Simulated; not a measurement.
Valence configurations of the rutherfordium ion Rf+ (all share [Rn]). Calculated with a radial shooting solver on a logarithmic mesh with Libxc functionals: non-relativistic Kohn-Sham, PBE, spin-polarised, spherical densities, point nucleus; open shells are filled with parallel spins first (spin-orbit coupling, left out, can overturn this in heavy ions); relativity is left out, which matters for an element this heavy. Energies are relative to 5f14 6d1 7s2; eigenvalues in eV for spin up.

| valence | E (eV) | moment (Bohr magnetons) | e(5f) | e(6d) | e(7p) | e(7s) |
|---|---|---|---|---|---|---|
| 5f14 6d2 7s1 | -2.585 | 3 | -35.918 | -10.883 | - | -9.609 |
| 5f14 6d1.5 7s1 7p0.5 | -0.146 | 3 | -37.862 | -12.174 | -6.994 | -10.443 |
| 5f14 6d1 7s2 | 0.000 | 1 | -38.913 | -12.489 | - | -10.285 |
| 5f14 6d1 7s1 7p1 | 2.593 | 3 | -39.816 | -13.430 | -7.657 | -11.244 |
| 5f14 6d0.5 7s2 7p0.5 | 2.991 | 1 | -40.934 | -13.784 | -7.509 | -11.123 |
| 5f14 7s2 7p1 | 6.274 | 1 | -42.946 | - | -8.170 | -11.912 |
| 5f14 7s1 7p2 | 8.956 | 3 | -43.730 | - | -8.871 | -12.724 |
| 5f13 6d2 7s2 | 28.321 | 3 | -45.408 | -14.184 | - | -10.752 |
| 5f13 6d1 7s2 7p1 | 36.129 | 3 | -49.545 | -16.886 | -8.407 | -12.398 |
| 5f12 6d1 7s2 7p2 | 80.687 | 5 | -60.314 | -21.308 | -9.820 | -14.315 |

NIST lists [Rn] 5f14 6d1 7s2 as the ground configuration; this level of theory puts 5f14 6d2 7s1 lower, by 2.585 eV. The energies are those of spherical high-spin densities, not of single terms. Relativity is left out, which favours d and f over s occupation in heavy atoms.

Cost: 10 timed runs behind this needed 0.29 to 0.32 s of wall time each (median 0.32 s), on one thread (processor not recorded).
